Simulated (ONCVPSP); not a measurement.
Transferability test, ONCV potential for Pu (Z = 94)

* Element: plutonium
* Generator: ONCVPSP 4.0.1
* Type: optimised norm-conserving Vanderbilt (ONCV)
* Functional: LDA (Perdew-Wang 92)
* Relativity: scalar-relativistic
* Frozen core: [Xe] 4f14 5d10
* Valence charge: 16
* Reference configuration: 5f6 6s2 6p6 7s1.75 7p0.25
* Partial waves: 6s+7s: rc 2.75 bohr, ncon 4, nbas 9, qcut 5 1/bohr, 2 projectors; 6p+7p: rc 3.50 bohr, ncon 4, nbas 8, qcut 4.8 1/bohr, 2 projectors; d scattering state at 0.07 Ha: rc 3.45 bohr, ncon 3, nbas 7, qcut 2.7 1/bohr, 2 projectors, debl 1.3 Ha; 5f: rc 1.30 bohr, ncon 4, nbas 7, qcut 8.9 1/bohr, 2 projectors, debl 2.7 Ha
* Local potential: polynomial inside 0.90 bohr (lpopt 4, dvloc0 -1 Ha)
* Core correction: Teter function, fcfact 5.75, rcfact 1.35

In the d channel the program set the typed energies aside and used -0.066, 1.234 Ha.

Energies are relative to the spin-unpolarised reference configuration 5f6 6s2 6p6 7s1.75 7p0.25; without spin polarisation the order of configurations can differ from experiment. Not all tests gave a result: 1 of 4 tests not solved or not reliable.

| valence configuration | charge | ΔE all-electron (eV) | error AE − PS (meV) |
| --- | --- | --- | --- |
| 5f6 6s2 6p6 7s2 7p0 | 0 | -0.757 | +0.4 |
| 5f6 6s2 6p6 7s1 7p0 | +1 | 5.814 | -4.0 |
| 5f6 6s2 6p6 7s0 7p0 | +2 | 17.790 | -12 |

Levels in the configuration 5f6 6s2 6p6 7s1 7p0:

```csv
level,all-electron (eV),pseudo (eV)
5f,-8.338,-8.343
6s,-55.535,-55.525
6p,-28.816,-28.808
7s,-9.219,-9.219
```

Note: ghosts flagged at negative energy: s at -242.1 eV, p at -110.9 eV, d at -64.1 eV; GHOST(+) flags only above 600 eV. A true bound ghost makes a file unfit for plane-wave use.

Cost: the ONCVPSP run behind this needed 6.1 s (wall time) on one thread (processor not recorded).
